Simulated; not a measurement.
Results of a calculation; reference values are marked as such.
Task: All-electron atom: Bk LXXI in [Ar] 3d9. Level of theory: Dirac Kohn-Sham, relativistic LDA (MacDonald-Vosko exchange, VWN5 correlation), spin-unpolarised, spherical densities, finite nucleus; open shells fill j = l - 1/2 first; Fermi nuclear charge, rms radius 5.82 fm (estimated from 0.836 A^(1/3) + 0.57 fm) (a radial shooting solver on a logarithmic mesh with Libxc functionals).

Spin-orbit splittings of the eigenvalues, e(l+1/2) - e(l-1/2), with zeta = 2 splitting/(2l+1) and mean radii in bohr:

shell  occ.  splitting (eV)  zeta (eV)  <r> j=l-1/2  <r> j=l+1/2
2p        6            4949       3299      0.04186      0.05263
3p        6            1228      818.3       0.1242       0.1419
3d        9               ?          ?       0.1213       0.1265
4p        0           450.9      300.6       0.2532       0.2775

Estimate the 3d splitting.

Result: 249.6 eV (zeta = 99.83 eV).

Timing: the run behind this took 0.06 s on one thread (processor not recorded).
